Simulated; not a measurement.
The numbers below are computed, except where a source is named.
Problem. All-electron atom: Fm II in [Rn] 5f12 7s1 (the NIST ground configuration). Level of theory: scalar-relativistic Kohn-Sham, LDA (Slater exchange, Perdew-Zunger correlation), spin-polarised, spherical densities, finite nucleus; open shells are filled with parallel spins first (spin-orbit coupling, left out, can overturn this in heavy ions); Fermi nuclear charge, rms radius 5.89 fm (estimated from 0.836 A^(1/3) + 0.57 fm) (a radial shooting solver on a logarithmic mesh with Libxc functionals). Some entries of the table are withheld. Estimate them.

orbital,occ.,eigenvalue (eV),<r^2> (bohr^2)
1s up,1,-142463.7,0.0002052
1s down,1,-142463.7,0.0002052
2s up,1,-27536.25,0.003030
2s down,1,-27536.23,0.003030
2p up,3,-22148.29,0.002845
2p down,3,-22148.27,0.002845
3s up,1,-7137.014,0.01945
3s down,1,-7136.741,0.01945
3p up,3,-5669.450,0.02162
3p down,3,-5669.163,0.02162
3d up,5,-4553.705,0.01815
3d down,5,-4553.469,0.01815
4s up,1,-1906.291,0.08820
4s down,1,-1906.087,0.08821
4p up,3,-1428.463,0.1055
4p down,3,-1428.272,0.1055
4d up,5,-1003.743,0.1141
4d down,5,-1003.533,0.1140
4f up,7,-573.8851,0.1078
4f down,7,-573.5975,0.1078
5s up,1,-443.2372,0.3589
5s down,1,-442.4155,0.3585
5p up,3,-289.4519,0.4644
5p down,3,-288.4492,0.4639
5d up,5,-143.9335,0.6278
5d down,5,-142.8057,0.6274
6s up,1,(1),1.751
6s down,1,(2),1.758
6p up,3,(3),2.913
6p down,3,(4),2.920
5f up,7,-12.5325,1.553
5f down,5,-11.4503,1.574
7s up,1,-10.1807,13.22
7s down,0,-9.3608,13.55

Solution. 
(1) 6s up eigenvalue (eV): -67.4436
(2) 6s down eigenvalue (eV): -66.4672
(3) 6p up eigenvalue (eV): -32.4021
(4) 6p down eigenvalue (eV): -31.6275

Run time: the run behind this took 0.46 s (wall time) on one thread (processor not recorded).
